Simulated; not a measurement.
# Nudged elastic band run: Si₂₀H₈WF₆

Input file:

```yaml
crystal:
  lattice:
    - [7.67918, 0.0, 0.0]
    - [0.0, 7.67918, 0.0]
    - [0.0, 0.0, 19.2555]
  atoms:
    - { symbol: H, position: [0.409392, 0.0, 0.0519332] }
    - { symbol: H, position: [0.090608, 0.0, 0.0519332] }
    - { symbol: H, position: [0.909392, 0.0, 0.0519332] }
    - { symbol: H, position: [0.590608, 0.0, 0.0519332] }
    - { symbol: H, position: [0.409392, 0.5, 0.0519332] }
    - { symbol: H, position: [0.090608, 0.5, 0.0519332] }
    - { symbol: H, position: [0.909392, 0.5, 0.0519332] }
    - { symbol: H, position: [0.590608, 0.5, 0.0519332] }
    - { symbol: Si, position: [0.25, 0.0, 0.0968814] }
    - { symbol: Si, position: [0.75, 0.0, 0.0968814] }
    - { symbol: Si, position: [0.25, 0.5, 0.0968814] }
    - { symbol: Si, position: [0.75, 0.5, 0.0968814] }
    - { symbol: Si, position: [0.25007519, 0.25032035, 0.16433124] }
    - { symbol: Si, position: [0.74991619, 0.25034235, 0.16430052] }
    - { symbol: Si, position: [0.25006864, 0.74942628, 0.17023248] }
    - { symbol: Si, position: [0.75005103, 0.74940588, 0.17015687] }
    - { symbol: Si, position: [-1.176e-05, 0.24211729, 0.23283981] }
    - { symbol: Si, position: [0.50000421, 0.24212207, 0.23309227] }
    - { symbol: Si, position: [-6.659e-05, 0.75350903, 0.24337572] }
    - { symbol: Si, position: [0.50022269, 0.75337818, 0.24344115] }
    - { symbol: Si, position: [-0.00063449, 0.01087524, 0.3124444] }
    - { symbol: Si, position: [0.50095335, 0.01058958, 0.31261554] }
    - { symbol: Si, position: [-0.00018456, 0.49077762, 0.30957003] }
    - { symbol: Si, position: [0.50048326, 0.49089952, 0.30985453] }
    - { symbol: Si, position: [0.25010816, 0.06295952, 0.3819363] }
    - { symbol: Si, position: [0.75025573, 0.06219481, 0.38323998] }
    - { symbol: Si, position: [0.25001463, 0.34779277, 0.34526167] }
    - { symbol: Si, position: [0.75032174, 0.34668188, 0.34556308] }
    - { symbol: W, position: [0.03232106, 0.24863473, 0.60129213] }
    - { symbol: F, position: [0.01627711, 0.34746424, 0.51283094] }
    - { symbol: F, position: [-0.14013419, 0.08978375, 0.57751237] }
    - { symbol: F, position: [0.20042563, 0.09497528, 0.56871104] }
    - { symbol: F, position: [0.20562434, 0.40812865, 0.62392306] }
    - { symbol: F, position: [-0.13672092, 0.40211741, 0.63364328] }
    - { symbol: F, position: [0.04858387, 0.15197301, 0.68977133] }
basis:
  ecutwfc: 420.0
kpoints:
  mp_grid: { grid: [2, 2, 1] }
hamiltonian:
  xc: pbe
  pseudopotentials: { kind: paw, paw: { folder: soft_1 } }
scf:
  occupations: { method: gaussian, width: 0.05 }
  lower_state_search: "off"
neb:
  images: 5
  f_tol: 0.05
  initial_path: idpp
  max_iterations: 27
  constraints: [{ sites: [0, 1, 2, 3, 4, 5, 6, 7, 8, 9, 10, 11] }]
  final_atoms:
    - { symbol: H, position: [0.40939201, 0.0, 0.05193321] }
    - { symbol: H, position: [0.09060797, 0.0, 0.05193321] }
    - { symbol: H, position: [0.90939198, 0.0, 0.05193321] }
    - { symbol: H, position: [0.59060795, 0.0, 0.05193321] }
    - { symbol: H, position: [0.40939201, 0.49999998, 0.05193321] }
    - { symbol: H, position: [0.09060797, 0.49999998, 0.05193321] }
    - { symbol: H, position: [0.90939198, 0.49999998, 0.05193321] }
    - { symbol: H, position: [0.59060795, 0.49999998, 0.05193321] }
    - { symbol: Si, position: [0.24999999, 0.0, 0.09688141] }
    - { symbol: Si, position: [0.74999997, 0.0, 0.09688141] }
    - { symbol: Si, position: [0.24999999, 0.49999998, 0.09688141] }
    - { symbol: Si, position: [0.74999997, 0.49999998, 0.09688141] }
    - { symbol: Si, position: [0.24995726, 0.24928497, 0.16441613] }
    - { symbol: Si, position: [0.75018007, 0.25088989, 0.16394345] }
    - { symbol: Si, position: [0.24987255, 0.74890237, 0.17036177] }
    - { symbol: Si, position: [0.75002824, 0.75104465, 0.17058444] }
    - { symbol: Si, position: [-0.000906, 0.24722772, 0.23311122] }
    - { symbol: Si, position: [0.50104578, 0.24717216, 0.23292623] }
    - { symbol: Si, position: [0.0002344, 0.75085408, 0.24417467] }
    - { symbol: Si, position: [0.49962902, 0.75077554, 0.243986] }
    - { symbol: Si, position: [0.01391561, 0.01216689, 0.31097471] }
    - { symbol: Si, position: [0.48668579, 0.01206504, 0.31065678] }
    - { symbol: Si, position: [-0.01253479, 0.48932126, 0.31050836] }
    - { symbol: Si, position: [0.5117134, 0.48921734, 0.31021208] }
    - { symbol: Si, position: [0.25062699, 0.07794608, 0.38647594] }
    - { symbol: Si, position: [0.74997462, 0.10218474, 0.3624483] }
    - { symbol: Si, position: [0.24962754, 0.36518698, 0.34684359] }
    - { symbol: Si, position: [0.7493894, 0.41085545, 0.38114489] }
    - { symbol: W, position: [-0.20919365, 0.01657015, 0.55562729] }
    - { symbol: F, position: [-0.25308157, 0.00438035, 0.44914552] }
    - { symbol: F, position: [-0.36116924, -0.17250812, 0.56256025] }
    - { symbol: F, position: [-0.026502, -0.13617312, 0.53780223] }
    - { symbol: F, position: [-0.06229241, 0.20412818, 0.53586885] }
    - { symbol: F, position: [-0.39841794, 0.16790247, 0.5570587] }
    - { symbol: F, position: [-0.17077868, 0.02700676, 0.6501168] }
  order_check: true
```

Launched with:

```bash
$ dft run input.yaml --threads 2 --pin off --max-ram 5120MiB --backend cpu --events-out ev --progress --plain --runs-dir out
```

Output, in part (warnings, iteration lines):

```
NEB end point (image 0): max|allowed force component| = 2.871e-2 eV/Å (the criterion of neb.relax_end_points is 1.000e-2)
NEB end point (image 6): max|allowed force component| = 5.435e-3 eV/Å (the criterion of neb.relax_end_points is 1.000e-2)
WARN: NEB: the barrier is in doubt: the climbing image shows signs of a second negative curvature. Check it with more images (neb.images), a lower neb.f_tol or relaxed end points
NEB iter   1: max|band force component| = 1.740e0 eV/Å  barrier→ = 0.6049 eV  barrier← = 0.7907 eV  Δτ_max = 0.2000 Å  (134 SCF iters)
NEB iter   2: max|band force component| = 5.890e-1 eV/Å  barrier→ = 0.3104 eV  barrier← = 0.4961 eV  Δτ_max = 0.1990 Å  (76 SCF iters)
NEB iter   3: max|band force component| = 6.217e-1 eV/Å  barrier→ = 0.2297 eV  barrier← = 0.4155 eV  Δτ_max = 0.0999 Å  (71 SCF iters)
NEB iter   4: max|band force component| = 3.728e-1 eV/Å  barrier→ = 0.2102 eV  barrier← = 0.3960 eV  CI = image 3  Δτ_max = 0.1991 Å  (67 SCF iters)
NEB iter   5: max|band force component| = 3.446e-1 eV/Å  barrier→ = 0.1983 eV  barrier← = 0.3840 eV  CI = image 3  Δτ_max = 0.1993 Å  (67 SCF iters)
NEB iter   6: max|band force component| = 1.403e-1 eV/Å  barrier→ = 0.1900 eV  barrier← = 0.3757 eV  CI = image 3  Δτ_max = 0.1997 Å  (62 SCF iters)
NEB iter   7: max|band force component| = 1.392e-1 eV/Å  barrier→ = 0.1827 eV  barrier← = 0.3685 eV  CI = image 3  Δτ_max = 0.2000 Å  (60 SCF iters)
NEB iter   8: max|band force component| = 1.914e-1 eV/Å  barrier→ = 0.1788 eV  barrier← = 0.3646 eV  CI = image 3  Δτ_max = 0.0998 Å  (63 SCF iters)
NEB iter   9: max|band force component| = 3.488e-2 eV/Å  barrier→ = 0.1768 eV  barrier← = 0.3626 eV  CI = image 3  Δτ_max = 0.0963 Å  (58 SCF iters)
NEB iter  10: max|band force component| = 4.492e-1 eV/Å  barrier→ = 0.1750 eV  barrier← = 0.3608 eV  CI = image 3  Δτ_max = 0.1996 Å  (9 SCF iters)
NEB iter  11: max|band force component| = 2.169e-2 eV/Å  barrier→ = 0.1729 eV  barrier← = 0.3587 eV  CI = image 3  Δτ_max = 0.1502 Å  (53 SCF iters)
NEB iter  12: max|band force component| = 7.309e-1 eV/Å  barrier→ = 0.1693 eV  barrier← = 0.3551 eV  CI = image 3  Δτ_max = 0.2000 Å  (10 SCF iters)
NEB iter  13: max|band force component| = 3.954e-2 eV/Å  barrier→ = 0.1631 eV  barrier← = 0.3489 eV  CI = image 3  Δτ_max = 0.1974 Å  (56 SCF iters)
NEB iter  14: max|band force component| = 9.165e-1 eV/Å  barrier→ = 0.1563 eV  barrier← = 0.3421 eV  CI = image 3  Δτ_max = 0.2000 Å  (10 SCF iters)
NEB iter  15: max|band force component| = 1.118e-1 eV/Å  barrier→ = 0.1497 eV  barrier← = 0.3355 eV  CI = image 3  Δτ_max = 0.2000 Å  (57 SCF iters)
NEB iter  16: max|band force component| = 5.462e-2 eV/Å  barrier→ = 0.1438 eV  barrier← = 0.3296 eV  CI = image 3  Δτ_max = 0.2000 Å  (65 SCF iters)
NEB iter  17: max|band force component| = 3.889e-2 eV/Å  barrier→ = 0.1386 eV  barrier← = 0.3244 eV  CI = image 3  CI's point: of a kind that is not told: the force calls were inconclusive, a negative curvature could not be distinguished from the path's own, the only one lies far off the path, or fixed occupations may fill a level only in part  Δτ_max = 0.0000 Å  (626 SCF iters)
```

The run converged. The band force fell under the threshold earlier too, but the program's further tests of the path sent the band on. The profile has 2 maxima (images 3, 5) with wells between them (image 4): this band takes more than one step, which may be the mechanism or a detour left from its start path. By the program's own check the climbing image is of a kind that is not told: the force calls were inconclusive, a negative curvature could not be distinguished from the path's own, the only one lies far off the path, or fixed occupations may fill a level only in part (lowest curvatures found: -1.40 and -0.07 eV/Å²). Limits of this set-up: coarse k mesh, slab without dipole correction, no dispersion correction for a molecule that may bind weakly.

Final band (atoms are numbered from 1 in the order of the input):

| image | path coordinate (Å) | energy (eV) | Si26–F30 (Å) |
| --- | --- | --- | --- |
| 0 | 0.00 | 0.000 | 3.90 |
| 1 | 3.15 | -0.003 | 3.62 |
| 2 | 6.29 | 0.020 | 3.27 |
| 3 | 9.44 | 0.139 | 3.20 |
| 4 | 10.92 | -0.035 | 3.23 |
| 5 | 12.40 | 0.002 | 1.98 |
| 6 | 13.88 | -0.186 | 1.83 |

Time of the run: 48 min on 2 threads of Arm Neoverse V1, on a shared host, peak memory 3.3 GiB.
